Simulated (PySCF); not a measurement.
Species: C₅H₁₀OSi.
SMILES: `CO[C@@H]1C=CC[SiH2]1`

The closed-shell ground state was solved at several levels (PySCF, density fitting, gas phase, non-relativistic). One conformer (not necessarily the lowest) at the PBE0-D3(BJ)/def2-SVP geometry, without solvent, vibrations or thermal averaging.

```
            level  basis functions  total energy (Eh)  HOMO (eV)  LUMO (eV)  gap (eV)  dipole (D)
    PBE0/pcSseg-1              176          -560.7398      -6.82       0.23      7.05        1.08
wB97X-D/def2-SVPD              227          -560.8588      -8.73       1.95     10.68        1.07
```

**Question.** Estimate the row for CAM-B3LYP/pcSseg-1, a basis of 176 functions; the other rows only guide the guess.

**Answer.** Total energy -561.0504 Eh, HOMO -8.17 eV, LUMO 1.45 eV, gap 9.62 eV, dipole 1.16 D.

**Question.** Over all these levels, which gives the widest orbital gap and which the narrowest?

**Answer.** wB97X-D/def2-SVPD (range-separated hybrid) has the widest, 10.68 eV, and PBE0/pcSseg-1 (global hybrid, 25 % exact exchange) the narrowest, 7.05 eV. Functional and basis both differ between the two, so the spread mixes both effects.

**Question.** How far do the dipole and the HOMO energy spread over the levels?

**Answer.** The dipole runs from 1.07 to 1.16 D (mean 1.10 D) and the HOMO from -8.73 to -6.82 eV.

The pairwise dispersion term of wB97X-D wasn't added to the energies; at a given geometry it leaves orbitals and properties as they are.

Wall times with 17 atoms in the input: CAM-B3LYP/pcSseg-1 NMR shielding, 27 s; PBE0/pcSseg-1 NMR shielding, 27 s; TDDFT wB97X-D/def2-SVPD, 2.9 min. They ran on one thread of Arm Neoverse V2. The times give a sense of scale, and aren't a controlled comparison. The hosts were shared, so the times are rough.
